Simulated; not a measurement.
An input meant for MoO2⁺ (charge 1, doublet; atoms displaced at random, 0.03 Å in each coordinate).

```yaml
crystal:
  periodic: [false, false, false]
  atoms:
    - {symbol: Mo, position_ang: [-0.527744, -1.305971, 0.046726]}
    - {symbol: O, position_ang: [-2.366207, 1.779337, 0.323597]}
    - {symbol: O, position_ang: [2.920152, -0.430623, -0.395926]}
basis:
  gaussian: {orbitals: def2-SVPD, final_grid: {core_spheres: 5, valence_spheres: 4, degree: 11}}
total_charge: 1
magnetization: {spin_polarized: true, initial_magnetization: 1}
hamiltonian: {xc: {name: wPBEh}}
scf: {omitted_lower_state_checks: [starts]}
output: {forces: true}
```

```sh
$ dft run in.yaml --threads 4 --pin off --events-out ev --progress --plain --max-ram 3916MiB
```

Output, abridged:

```
Functional definition: wPBEh
712 factors; their error is unknown
77 factors; integrals over basis functions are off by at most 1.8e-5 eV
mean field evaluation 1: about -5783.9487 eV, gradient 1.1e2 eV
mean field evaluation 2: about -4726.7134 eV, gradient 1.8e2 eV
mean field evaluation 4: about -5480.9741 eV, gradient 1.6e2 eV
mean field evaluation 8: about -5810.2204 eV, gradient 8.4e1 eV
mean field evaluation 16: about -5923.6939 eV, gradient 5.8e0 eV
mean field evaluation 32: about -5924.0581 eV, gradient 6.5e-4 eV
mean field -5924.05810309 eV, -217.7051198179 hartree, gradient 4.6e-7 eV, S^2 4.758295; 0 other end points of the search recorded, 0 dependent functions left out
reference -5924.05815536 eV, -217.7051217386 hartree; 15, 14 occupied and 65, 66 virtual orbitals, 712 factors
Total energy: -5924.05815536 eV, -217.7051217386 hartree
Atom 0 at    -0.527744    -1.305971     0.046726 Å, force     0.105896     0.245767    -0.011079 eV/Å
Atom 1 at    -2.366207     1.779337     0.323597 Å, force     0.100762    -0.184884    -0.015356 eV/Å
Atom 2 at     2.920152    -0.430623    -0.395926 Å, force    -0.206659    -0.060883     0.026435 eV/Å
Dipole moment:    -0.164955    -0.409906     0.016946 e Å
Checks for a lower state left out: starts
```

In this input the geometry is stretched to more than twice its size. The calculation finished and met its thresholds. The result belongs to that input, not to the species as meant.

In the def2 sets Mo takes a core potential; there is no spin–orbit coupling. The charge 1 doublet is spin-contaminated (final ⟨S²⟩ up to 4.76, 0.75 for a pure state).

Time and hardware: the run behind this (3 atoms in its input) took 2.4 s (wall time) on 4 threads of Arm Neoverse V1. The host was shared with other jobs. The program was a development build.
